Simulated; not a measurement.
Isolated molecules relaxed with PBE0-D4/def2-TZVP; ΔE leaves out vibrations. CCSD(T)/CBS is the MP2 limit (def2-TZVPP, def2-QZVPP) plus CCSD(T) − MP2 in def2-TZVPP, frozen cores. DFT in def2-TZVPP. B3LYP here is the variant with VWN-RPA as its local correlation; programs differ in this. Scalar relativity is left out up to krypton. Each species was taken in one conformer, which may not be the lowest.

Reaction (cleavage of the B–Si bond): `B[Si](C)(N)O` + `C[NH][ZnH]` → `B[N](C)[ZnH]` + `C[SiH](N)O`

```csv
level,ΔE (kcal/mol)
r2SCAN-D4,-46.8
ωB97X-V,-45.2
B2PLYP,-47.2
PBE,-45.0
B3LYP,-46.1
MP2/def2-TZVPP,-48.8
HF/def2-QZVPP,-45.8
MP2/CBS(def2),-47.7
```

Task: What does CCSD(T)/CBS give? (An estimate is asked.)

Result: the program gave: -46.4 kcal/mol. The listed levels differ from it by -0.4, 1.2, -0.8, 1.4, 0.3, -2.4, 0.6, -1.3 kcal/mol.

Largest T1 diagnostic among the species: 0.016.

In def2-TZVPP, CCSD(T) changes the Hartree–Fock value by −1.8 kcal/mol (the triples alone add −0.7 kcal/mol) and MP2 by −3.1 kcal/mol.

Wall times of runs on species here (8 to 13 atoms): PBE0-D4/def2-TZVPP single point (4 runs), 1.6 to 4 s each; CCSD(T)/def2-TZVPP single point (2 runs), 2.3 to 3.3 min each. They ran on 2 to 4 threads of various AMD EPYC and Intel Xeon processors (where recorded). Some hosts were shared, and the program was a development build.
